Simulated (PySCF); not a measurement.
Structure problem from calculated spectra and properties.

Formula: C8H18GaN.

- Rotational structure: rotational constants A, B, C: 0.840, 0.649, 0.649 GHz [PBE0-D3(BJ)/def2-SVP]
- UV, first state: lowest singlet excitation: 4.36 eV (284 nm, f = 0.000) [TDDFT PBE0/def2-SVPD]
- Dipole: 6.61 D [PBE0/def2-SVPD]
- Triplet: lowest triplet excitation (Tamm–Dancoff): 4.19 eV [TDA PBE0/def2-SVPD]
- 1H NMR: chemical shifts (computed TMS as zero) by class: 3.36 (3 H), 1.11 (9 H), 0.18 (6 H) ppm [GIAO B3LYP/pcSseg-1 (pcSseg-2 on Ga)]
- 13C NMR: chemical shifts (computed TMS as zero) by class: 163.0 (1 C), 25.9 (1 C), 15.4 (3 C), 2.7 (3 C) ppm [GIAO B3LYP/pcSseg-1 (pcSseg-2 on Ga)]
- Polarisability: 139.0 au [PBE0/def2-SVPD]
- NMR, other nuclei: isotropic shieldings of nuclei other than C and H, by class: 77 (1 N), 1360 (1 Ga) ppm [GIAO B3LYP/pcSseg-1 (pcSseg-2 on Ga)]
- UV, strongest line: among the 15 lowest singlet transitions: S4 at 4.60 eV (270 nm, f = 0.100) [TDDFT PBE0/def2-SVPD]

Electronic properties: PySCF, gas phase, density fitting. Levels stand in brackets. NMR shifts are as computed; neighbouring signals can stand in another order in a measured spectrum. Isolated species at its PBE0-D3(BJ)/def2-SVP geometry (one conformer only). The calculation is non-relativistic and has no spin–orbit coupling, an omission that weighs most on gallium. NMR classes are plain means over equivalent atoms (diastereotopic ones count apart unless rotation or inversion swaps them), as if these changed places fast.

Question: Give a SMILES that accounts for the data.

Answer: 8 carbons fall into 4 classes; from least to most shielded: carbon bonded to Ga and N (163.0 ppm), carbon bonded to N and 3 H (25.9 ppm), carbon bonded to C and 3 H (15.4 ppm, 3 C), carbon bonded to C, Ga and 2 H (2.7 ppm, 3 C). Hydrogen classes from least to most shielded: 3 H on a carbon bonded to N and 3 H (3.36 ppm), 9 H on 3 like atoms (carbon bonded to C and 3 H) (1.11 ppm, a mean of values up to 0.8 ppm apart in this geometry), 6 H on 3 like atoms (carbon bonded to C, Ga and 2 H) (0.18 ppm). The other shieldings belong to: 77 ppm, nitrogen bonded to 2 C; 1360 ppm, gallium bonded to 4 C. By its constants the optimised geometry is a nearly prolate symmetric top. Structure: `C[CH2][Ga](<-[C-]#[N+]C)([CH2]C)[CH2]C` (Ga(CNMe)Et3). Computed isomers that give other values at the same levels: `C=CC[C@@H]1C[CH2][GaH2-][N+]1(C)C` (rotational constant A: 1.695 GHz; this holds for the one conformer computed); `CC#[N]->[Ga]([CH2]C)([CH2]C)[CH2]C` (13C chemical shifts (computed TMS as zero) by class: 122.1 (1 C), 14.0 (3 C), 3.7 (3 C), 0.6 (1 C) ppm). The assignments are read from this structure; whether some other isomer fits the data as well wasn't checked. NMR values of atoms bound to Ga lack the spin–orbit term that these neighbours bring.

Wall-clock times with 28 atoms in the input: B3LYP/pcSseg-1 Ga:pcSseg-2 NMR shielding (2 runs), 33 to 40 s each on 2 threads; TDDFT PBE0/def2-SVPD, 75 s on 2 threads; PBE0-D3(BJ)/def2-SVP geometry optimisation (2 runs), 3.2 to 12 min each on 1 to 2 threads. They ran on various AMD EPYC, Arm Neoverse and Intel Xeon processors. The times give a sense of scale, and aren't a controlled comparison. The hosts were shared, so the times are rough.
